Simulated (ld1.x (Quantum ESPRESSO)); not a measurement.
**Ac: excitation energies, all-electron against TM**

- Element: Ac
- Generator: ld1.x (Quantum ESPRESSO) 7.5
- Type: norm-conserving Troullier–Martins (Kleinman–Bylander form)
- Functional: PBE
- Relativity: scalar-relativistic
- Frozen core: [Xe] 4f14 5d10
- Valence charge: 11
- Reference configuration: 5f0 6s2 6p6 6d1 7s1.75 7p0.25
- Partial waves: 6s (bound): rc 1.90 bohr; 6p (bound): rc 2.90 bohr; 5f (bound, empty): rc 2.00 bohr; 6d (bound): rc 4.20 bohr
- Local potential: the d channel
- Core correction: none

Occupied shells without a wave of their own: 7p, 7s. They enter only through the test configuration that unscreens the potential.

Energies are relative to the spin-unpolarised reference configuration 5f0 6s2 6p6 6d1 7s1.75 7p0.25; without spin polarisation the order of configurations can differ from experiment. Not all tests gave a result: 2 of 7 tests not solved or not reliable. Left out of the table: 5f1 6s2 6p6 6d1 7s0 7p0 (solver errors, printed error -6.9 eV); 5f1 6s2 6p6 6d0 7s1 7p0 (solver errors, printed error -5.8 eV).

```json
{"valence configuration": "5f0 6s2 6p6 6d1 7s2 7p0", "charge": "0", "ΔE all-electron (eV)": "-0.695", "error AE − PS (meV)": "+193"}
{"valence configuration": "5f0 6s2 6p6 6d1 7s1 7p0", "charge": "+1", "ΔE all-electron (eV)": "5.564", "error AE − PS (meV)": "-849"}
{"valence configuration": "5f0 6s2 6p6 6d1 7s0 7p0", "charge": "+2", "ΔE all-electron (eV)": "16.814", "error AE − PS (meV)": "-2649"}
{"valence configuration": "5f0 6s2 6p6 6d1 7s0 7p1", "charge": "+1", "ΔE all-electron (eV)": "9.125", "error AE − PS (meV)": "-2065"}
```

(1) What are ΔE and the potential's error for 5f0 6s2 6p6 6d0 7s2 7p0?

The potential misses its own reference levels by up to 0.8 eV.

Answers

(1) ΔE = 4.428 eV all-electron; the error (AE − PS) is +264 meV.

These tests converged, but a pseudo level misses the all-electron one widely, so the file describes the atom poorly there or has found another state: 5f0 6s2 6p6 6d1 7s0 7p0: empty 7s by 2.3 eV. The 7p, 7s levels have no wave, so the channel is fitted at the deeper level alone: the likely source of the large errors.

Time and hardware: the run behind this took 2.8 s of wall time on one thread (processor not recorded).
